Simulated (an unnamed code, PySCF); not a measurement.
This PySCF input computes a PBE/def2-TZVPD energy:

```python
from pyscf import gto, scf, dft

mol = gto.M(
    atom='''
    Si   -0.00000000   -0.00000000   -1.71358589
    C     0.00000000    0.00000000    0.00000000
    Si    0.00000000    0.00000000    1.71358589
    ''',
    basis='def2-tzvpd',
    charge=-1,
    spin=1,
    symmetry='D2h',
    verbose=4,
)

mf = dft.UKS(mol, xc='pbe').density_fit(auxbasis='def2-universal-jkfit')
mf.grids.level = 3
mf.conv_tol = 1e-9
mf.max_cycle = 100
mf.max_memory = 1500
mf.kernel()
if not mf.converged:
    mf = mf.newton()
    mf.kernel(mf.make_rdm1())
mf.analyze()
```

Question: Write the same calculation for the unnamed code and say what it gives.

Answer: 
Unnamed-code input:
```yaml
crystal:
  periodic: [false, false, false]
  atoms:
    - {symbol: Si, position_ang: [-0.00000000, -0.00000000, -1.71358589]}
    - {symbol: C, position_ang: [0.00000000, 0.00000000, 0.00000000]}
    - {symbol: Si, position_ang: [0.00000000, 0.00000000, 1.71358589]}
basis:
  gaussian:
    orbitals: def2-TZVPD
hamiltonian:
  xc: {name: PBE}
total_charge: -1
magnetization: {spin_polarized: true, initial_magnetization: 1}
output: {forces: true}
```
It gives -616.70336 Eh, and PySCF -616.70341 Eh, a difference of 0.04 mEh, from the treatment of integrals and grids.
